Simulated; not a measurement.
Reactions of `N[SiH2]C(=O)O`.

Calculated with an electronic-structure code (gas phase, PBE0-D4/def2-TZVP geometries, no zero-point term in ΔE). CCSD(T)/CBS is the MP2 limit (def2-TZVPP, def2-QZVPP) plus CCSD(T) − MP2 in def2-TZVPP, frozen cores. This one scheme is used for every species, atoms too. Open shells (•) are unrestricted, without spin–orbit coupling. Spin–orbit coupling would lower the free atoms: a little for C, O, Si. For Ge outer-core shells are correlated without core-valence functions, so the limit isn't a true one: a few kJ/mol of doubt a bond, and 10 to 20 or more in all where bonds break to atoms. Scalar relativity is left out up to krypton. Each species was taken in one conformer, which may not be the lowest.

Problem. Order these by ΔE at CCSD(T)/CBS, lowest first. (Estimate.)
A. `N[SiH2]C(=O)O` → C• + 5 H• + N• + 2 O• + Si•
B. `N[SiH2]C(=O)O` → `NC1O[SiH2]O1`
C. `N[SiH2]C(=O)O` + CH₄ → `C[SiH2]C(=O)O` + NH₃
D. `N[SiH2]C(=O)O` → `N[SiH2]OC=O`
E. `N[SiH2]C(=O)O` + `[NH2][GeH2][NH2]` → `N[SiH2][NH][GeH2][NH2]` + `O=CO`
F. `N[SiH2]C(=O)O` → `N[SiH3]` + carbon dioxide
G. `N[SiH2]C(=O)O` + `CC=N` → `C/C=N/C(=O)O` + `N[SiH3]`
H. `N[SiH2]C(=O)O` + ethanol → `CCO[SiH2]N` + `O=CO`

Solution. H (-28.4 kcal/mol), D (-25.9 kcal/mol), E (-20.2 kcal/mol), B (-9.4 kcal/mol), F (-2.7 kcal/mol), G (+1.3 kcal/mol), C (+12.3 kcal/mol), A (+904.6 kcal/mol).

Largest T1 diagnostic: 0.018, for `O=C=O`.

Wall-clock times of runs on species here (3 to 14 atoms): PBE0-D4/def2-TZVPP single point (15 runs), 0.25 to 4.4 s each on 2 to 4 threads, plus one NVIDIA H100 GPU for one of the runs; PBE0-D4/def2-TZVP vibrational analysis (10 runs), 1.7 s to 2.7 min each on 2 to 4 threads. They ran on various AMD EPYC, Arm Neoverse and Intel Xeon processors (where recorded). Some hosts and some GPUs were shared, so the times are rough. The program was a development build.
